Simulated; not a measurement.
All-electron atom: No1.5+ in [Hg] 5f14 7s(up 0.5, down 0.5) 6p(up 3, down 2.5) (fractional occupations, a model configuration). All-electron calculation, scalar-relativistic Kohn-Sham, r2SCAN, spin-polarised, spherical densities, finite nucleus; meta-GGA in the generalised Kohn-Sham scheme; Fermi nuclear charge, rms radius 5.9 fm (estimated from 0.836 A^(1/3) + 0.57 fm). Program: a radial shooting solver on a logarithmic mesh with Libxc functionals. Some entries of the table are withheld. Estimate them.

orbital  occ.  eigenvalue (eV)  <1/r> (bohr^-1)
1s up       1        -150108.8            149.8
1s down     1        -150108.7            149.8
2s up       1        -29296.25            35.42
2s down     1        -29296.24            35.42
2p up       3        -23320.13            27.63
2p down     3        -23320.11            27.63
3s up       1        -7655.761            12.90
3s down     1        -7655.754            12.90
3p up       3        -6030.354            10.76
3p down     3        -6030.345            10.76
3d up       5        -4837.569            9.830
3d down     5        -4837.557            9.830
4s up       1        -2078.107            5.650
4s down     1        -2078.079            5.650
4p up       3        -1548.327            4.821
4p down     3        -1548.300            4.821
4d up       5        -1091.404            4.341
4d down     5        -1091.374            4.341
4f up       7        -636.0087            3.995
4f down     7        -635.9802            3.995
5s up       1        -490.6381            2.611
5s down     1        -490.5581            2.611
5p up       3        -320.9766            2.208
5p down     3        -320.9259            2.208
5d up       5        -162.8835            1.860
5d down     5        -162.8253            1.861
6s up       1         -78.6570            1.102
6s down     1         -78.1560            1.105
6p up       3              (1)              (2)
6p down   2.5              (3)              (4)
5f up       7         -19.3532            1.291
5f down     7         -19.1542            1.294
7s up     0.5         -13.5015           0.3851
7s down   0.5         -13.4610           0.3827

Answer. 
(1) 6p up eigenvalue (eV): -39.7460
(2) 6p up <1/r> (bohr^-1): 0.8387
(3) 6p down eigenvalue (eV): -39.1594
(4) 6p down <1/r> (bohr^-1): 0.8384

Cost: the run behind this needed 0.27 s (wall time) on one thread (processor not recorded).
